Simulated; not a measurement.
Reactions of `C[S][Ga]([Cl])[Cl]`.

Computed with an electronic-structure code on PBE0-D4/def2-TZVP structures; ΔE is electronic, products minus reactants. CBS: MP2 limit from def2 TZ/QZ plus the TZ coupled-cluster correction, frozen cores. This one scheme is used for every species. def2 core potentials past Kr. For Ga, Se, W outer-core shells are correlated without core-valence functions, which leaves a few kJ/mol of doubt a bond. Scalar relativity is left out up to krypton. One conformer a species, not always the lowest.

```
                                                                                             reaction  MP2/CBS(def2) (kJ/mol)  CCSD(T)/CBS(def2) (kJ/mol)
                                         `C[S][Ga]([Cl])[Cl]` + `CC` → `C[CH2][Ga]([Cl])[Cl]` + CH₃SH                      92                          90
                                          `C[S][Ga]([Cl])[Cl]` + H₂Se → `[Cl][Ga]([Cl])[SeH]` + CH₃SH                     -15                         -14
                                            `C[S][Ga]([Cl])[Cl]` + HCl → `[Cl][Ga]([Cl])[Cl]` + CH₃SH                     -12                         -14
`C[S][Ga]([Cl])[Cl]` + `[NH2][W](=[O])([OH])=[S]` → `C[O][W]([NH2])(=[O])=[S]` + `[SH][Ga]([Cl])[Cl]`                      35                          30
                `C[S][Ga]([Cl])[Cl]` + `CCC(C)C(C)C` → `CC[C@@H](C)[C@H](C)CC` + `[SH][Ga]([Cl])[Cl]`                     -10                         -12
                                       `C[S][Ga]([Cl])[Cl]` + `CNC` → `C[N](C)[Ga]([Cl])[Cl]` + CH₃SH                      39                          39
                                   `C[S][Ga]([Cl])[Cl]` + `O[Si]S` → `[OH][Ga]([Cl])[Cl]` + `CS[Si]S`                      50                          53
                         `C[S][Ga]([Cl])[Cl]` + `O=C/C=C\O` → `[Cl][Ga-]1([Cl])[O]C=CC=[O+]1` + CH₃SH                     -65                         -71
```

Largest T1 diagnostic: 0.022, for `[NH2][W](=[O])([OH])=[S]`.

Wall times of runs on species here (2 to 26 atoms): PBE0-D4/def2-TZVP relaxation (20 runs), 0.65 s to 2.2 min each on 2 to 6 threads, plus one NVIDIA H100 GPU for 4 of the runs; PBE0-D4/def2-TZVP vibrational analysis (17 runs), 1.5 s to 3.9 min each on 2 to 4 threads, plus one NVIDIA H100 GPU for 2 of the runs. They ran on various AMD EPYC, Arm Neoverse and Intel Xeon processors (where recorded). Some hosts and some GPUs were shared, so the times are rough. The program was a development build.
